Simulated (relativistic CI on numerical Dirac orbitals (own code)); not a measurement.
## One change at a time: Rg⁵⁵⁺

Base calculation: Dirac-Coulomb-Breit CI, orbitals from a KLI potential per configuration, a model potential for QED, unscaled Slater integrals.

Configuration list (outside the closed core [Ar] 3d10): 4s2 4p6 4d10 4f10, 4s2 4p6 4d9 4f11, 4s2 4p6 4d8 4f12, 4s2 4p6 4d10 4f9 5s, 4s2 4p5 4d10 4f11, 4s2 4p6 4d10 4f8 5s2, 4s2 4p6 4d10 4f9 5p, 4s2 4p6 4d10 4f8 5s 5p, 4s2 4p6 4d9 4f10 5s, 4s2 4p4 4d10 4f12, 4s 4p6 4d10 4f11, 4s2 4p5 4d9 4f12, 4p6 4d10 4f12, 4s 4p6 4d9 4f12, 4p6 4d10 4f11 5s, 4p6 4d10 4f11 5p, 4p6 4d10 4f10 5s2. Levels of other configurations are missing.

Variants: (1) valence Slater integrals scaled by 0.9; (2) one mean potential for all configurations; (3) only the first 3 configurations. Shifts of the energy above 4s2 4p6 4d10 4f10 5I_8, in cm⁻¹, for the lowest level and the first level of each name with at least 55 % of one term (blank where a level changes its place among those of its configuration and J or its character, or is not in the variant):

```
                  Level    Base    Δ(1)  Δ(2)   Δ(3)
 4s2 4p6 4d10 4f10 5I_8       0       0     0      0
 4s2 4p6 4d10 4f10 5I_7  287367   +1978  +219   -167
 4s2 4p6 4d10 4f10 3L_9  363982   -7029  +125    -58
4s2 4p6 4d10 4f10 3M_10  396986  -10492   +98   -109
 4s2 4p6 4d10 4f10 5I_6  601353    +731  +389   +101
 4s2 4p6 4d10 4f10 5F_2  656844   -3933  +304  +1592
 4s2 4p6 4d10 4f10 3M_9  682123   -8403  +314    -40
```

At this charge energies of transitions that change n are usually good to better than 1 %, and those within a shell (Δn = 0) to a few per cent.

Ionisation energy from the two ground configurations alone: base 3303.04 eV.

LS names give the leading component of a level, which can be under half, so a name can repeat, a term be missing and a line seem to break the LS rules.

Time and hardware: 4 timed runs behind this needed 0.55 to 14 s of wall time each, on one thread (processor not recorded).
